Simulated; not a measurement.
Reactions of `OB[TeH]`.

Computed with an electronic-structure code on PBE0-D4/def2-TZVP structures; ΔE is electronic, products minus reactants. CCSD(T)/CBS is the MP2 limit (def2-TZVPP, def2-QZVPP) plus CCSD(T) − MP2 in def2-TZVPP, frozen cores. This one scheme is used for every species. DFT in def2-TZVPP. B3LYP here is the variant with VWN-RPA as its local correlation; programs differ in this. def2 core potentials past Kr. For Ga, Te outer-core shells are correlated without core-valence functions, which leaves a few kJ/mol of doubt a bond. Scalar relativity is left out up to krypton. One conformer a species, not always the lowest. Close contacts that the SMILES don't draw, and that count in the energies: S···B 2.14 Å in `BCSBO`.

```
                                            reaction  HF/CBS(def2) (kJ/mol)  MP2/CBS(def2) (kJ/mol)  PBE-D4 (kJ/mol)  B3LYP-D4 (kJ/mol)
    `OB[TeH]` + `C[SiH2]N` → `C[SiH](N)[TeH]` + `BO`                    -19                     -24              -16                -20
       `OB[TeH]` + `[SiH3]S` → `S[SiH2][TeH]` + `BO`                    -12                     -17              -10                -14
                  `OB[TeH]` + `BCS` → `BCSBO` + H₂Te                    -20                     -57              -69                -54
              `OB[TeH]` + `BCCl` → `BC(Cl)BO` + H₂Te                     23                      23               15                 14
         `OB[TeH]` + `[GaH3]` → `O[BH][GaH2]` + H₂Te                     73                      82               70                 69
                   `OB[TeH]` + CH₄ → `CB[TeH]` + H₂O                    128                     111              115                121
`OB[TeH]` + `N[SiH](O)O` → `N[Si](O)(O)[TeH]` + `BO`                    -14                     -19              -15                -18
             `OB[TeH]` + `FCS` → `FC(S)[TeH]` + `BO`                    109                      97              100                 96
                  `OB[TeH]` + `OCF` → `OBOCF` + H₂Te                   -103                     -72              -72                -86
```

Question: Give the CCSD(T)/CBS values in the same order. (An estimate is asked.)

Answer: Computed: -20, -13, -54, 18, 71, 111, -15, 97, -79 kJ/mol.

Largest T1 diagnostic: 0.014, for `O[BH][GaH2]`.

Wall-clock times of runs on species here (3 to 11 atoms): PBE-D4/def2-TZVPP single point (22 runs), 0.25 to 12 s each; B3LYP-D4/def2-TZVPP single point (22 runs), 0.25 to 9 s each; PBE0-D4/def2-TZVP relaxation (22 runs), 0.8 s to 3 min each; PBE0-D4/def2-TZVP vibrational analysis (19 runs), 0.8 s to 3.4 min each. They ran on 2 to 4 threads of various AMD EPYC, Arm Neoverse and Intel Xeon processors (where recorded). Some hosts were shared with other jobs. The program was a development build.
